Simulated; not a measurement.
Minus the highest occupied eigenvalue as an estimate of the ionisation energy, U80+ to U91+. The LB94 potential has the -1/r tail that LDA and GGA lack but no energy functional. Calculated with a radial shooting solver on a logarithmic mesh with Libxc functionals: non-relativistic Kohn-Sham, LB94 model potential, spin-polarised, spherical densities, point nucleus; open shells are filled with parallel spins first (spin-orbit coupling, left out, can overturn this in heavy ions); relativity is left out, which matters for an element this heavy.

| species | configuration | HOMO | -e(HOMO) (eV) | <r> (bohr) | IE, NIST (eV) | kind |
|---|---|---|---|---|---|---|
| U80+ | [Ne] 3s2 | 3s | 10564.4 | 0.157 | 11990 | theory |
| U81+ | [Ne] 3s1 | 3s up | 10718.6 | 0.157 | 12160 | theory |
| U82+ | [Ne] | 2p | 24733 | 0.0571 | 25260 | theory |
| U83+ | [He] 2s2 2p5 | 2p down | 25133 | 0.0568 | 25680 | theory |
| U84+ | [He] 2s2 2p4 | 2p down | 25528 | 0.0565 | 26150 | theory |
| U85+ | [He] 2s2 2p3 | 2p up | 26026 | 0.0562 | 26590 | theory |
| U86+ | [He] 2s2 2p2 | 2p up | 26434 | 0.0560 | 31060 | theory |
| U87+ | [He] 2s2 2p1 | 2p up | 26838 | 0.0557 | 31640 | theory |
| U88+ | [He] 2s2 | 2s | 27411 | 0.0663 | 32400 | theory |
| U89+ | [He] 2s1 | 2s up | 27780 | 0.0661 | 32837 | theory |
| U90+ | [He] | 1s | 113383 | 0.0164 | 129570 | theory |
| U91+ | 1s1 | 1s up | 114939 | 0.0163 | 131816.2 | theory |

Reference values: NIST Atomic Spectra Database (exp. = measured, semi-emp. = semi-empirical, theory = theoretical value adopted there). Relativity is left out here, which matters for elements this heavy. Open shells are spherical and high-spin; term and fine-structure splittings are not resolved. For the highly charged ions the gap to NIST does not measure LB94 alone. Relativity, which these runs lack, binds the s electron of U91+ more strongly by about 17000 eV (Dirac minus Schroedinger energy of a one-electron ion with the same level; inner penetration adds to it), while NIST minus -e(HOMO) is 16876.8 eV. Steps in the NIST column where removal passes from j = l + 1/2 to j = l - 1/2 have no counterpart in these runs.

Cost: 12 timed runs behind this took 0.02 to 0.07 s of wall time each (median 0.07 s), on one thread (processor not recorded).
